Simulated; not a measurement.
Results of a calculation; reference values are marked as such.
Fm7+, 93 electrons, occupied as [Xe] 4f14 5d9 5f9 6s2 6p5 (not the ground configuration).

Level of theory: non-relativistic Kohn-Sham, PBE, spin-polarised, spherical densities, point nucleus; open shells are filled with parallel spins first (spin-orbit coupling, left out, can overturn this in heavy ions); relativity is left out, which matters for an element this heavy (a radial shooting solver on a logarithmic mesh with Libxc functionals).

Energy parts (eV):
total: -850892.44
kinetic: 850741.44
electron-nucleus: -2009185.93
Hartree: 321034.14
exchange-correlation: -13482.09

Orbitals (lengths in bohr, moments of r in powers of bohr; r(max) is where P^2 peaks; r(90%) holds 90 % of the orbital's charge):
| orbital | occ. | eigenvalue (eV) | r(90%) | <r> | <r^4> | r(max) |
|---|---|---|---|---|---|---|
| 1s up | 1 | -119565.6 | 0.0268 | 0.01511 | 2.341e-07 | 0.01004 |
| 1s down | 1 | -119565.5 | 0.0268 | 0.01511 | 2.341e-07 | 0.01004 |
| 2s up | 1 | -21181.74 | 0.0965 | 0.06305 | 0.00003613 | 0.05418 |
| 2s down | 1 | -21181.29 | 0.0965 | 0.06305 | 0.00003613 | 0.05418 |
| 2p up | 3 | -20555.57 | 0.0855 | 0.05311 | 0.00002228 | 0.04189 |
| 2p down | 3 | -20555.22 | 0.0855 | 0.05311 | 0.00002228 | 0.04189 |
| 3s up | 1 | -5565.051 | 0.227 | 0.1560 | 0.001131 | 0.1457 |
| 3s down | 1 | -5563.643 | 0.227 | 0.1560 | 0.001131 | 0.1457 |
| 3p up | 3 | -5252.982 | 0.219 | 0.1476 | 0.0009728 | 0.1362 |
| 3p down | 3 | -5251.669 | 0.219 | 0.1476 | 0.0009727 | 0.1362 |
| 3d up | 5 | -4669.902 | 0.196 | 0.1274 | 0.0006096 | 0.1058 |
| 3d down | 5 | -4668.811 | 0.196 | 0.1274 | 0.0006094 | 0.1058 |
| 4s up | 1 | -1543.188 | 0.465 | 0.3278 | 0.02054 | 0.3142 |
| 4s down | 1 | -1542.478 | 0.465 | 0.3277 | 0.02050 | 0.3142 |
| 4p up | 3 | -1394.774 | 0.467 | 0.3258 | 0.02073 | 0.3101 |
| 4p down | 3 | -1394.009 | 0.467 | 0.3257 | 0.02069 | 0.3101 |
| 4d up | 5 | -1116.919 | 0.469 | 0.3190 | 0.02057 | 0.2964 |
| 4d down | 5 | -1116.002 | 0.468 | 0.3189 | 0.02051 | 0.2965 |
| 4f up | 7 | -728.5199 | 0.458 | 0.3001 | 0.01857 | 0.2472 |
| 4f down | 7 | -727.2538 | 0.458 | 0.3000 | 0.01850 | 0.2473 |
| 5s up | 1 | -421.8186 | 0.923 | 0.6577 | 0.3224 | 0.6305 |
| 5s down | 1 | -416.9053 | 0.922 | 0.6568 | 0.3212 | 0.6296 |
| 5p up | 3 | -360.7897 | 0.960 | 0.6791 | 0.3751 | 0.6449 |
| 5p down | 3 | -355.7958 | 0.960 | 0.6782 | 0.3741 | 0.6439 |
| 5d up | 5 | -251.8745 | 1.06 | 0.7334 | 0.5421 | 0.6783 |
| 5d down | 4 | -246.7736 | 1.06 | 0.7330 | 0.5434 | 0.6772 |
| 5f up | 7 | -119.6644 | 1.36 | 0.8988 | 1.454 | 0.7656 |
| 5f down | 2 | -114.7537 | 1.37 | 0.9051 | 1.524 | 0.7650 |
| 6s up | 1 | -130.6204 | 1.90 | 1.361 | 5.781 | 1.286 |
| 6s down | 1 | -127.4775 | 1.92 | 1.374 | 6.017 | 1.294 |
| 6p up | 3 | -110.5631 | 2.05 | 1.464 | 7.844 | 1.370 |
| 6p down | 2 | -107.7985 | 2.08 | 1.481 | 8.229 | 1.381 |

The highest occupied level is 6p down at -107.80 eV. Summed over all electrons, <r^2> = 38.15 bohr^2, which gives a Langevin (diamagnetic) susceptibility term of -30.2 x 10^-6 cm^3/mol. The density falls to 0.001 e/bohr^3 at r = 2.93 bohr. Virial ratio -V/T = 2.00018. The electron density at the nucleus is 7.239e+05 e/bohr^3. Spin moment in Bohr magnetons: 7. The spin density at the nucleus is -1.043 e/bohr^3 (1s -0.247, 2s -0.790, 3s -1.373, 4s -0.024, 5s -3.061, 6s 4.451).

The run behind this needed 0.19 s (wall time) on one thread (processor not recorded).
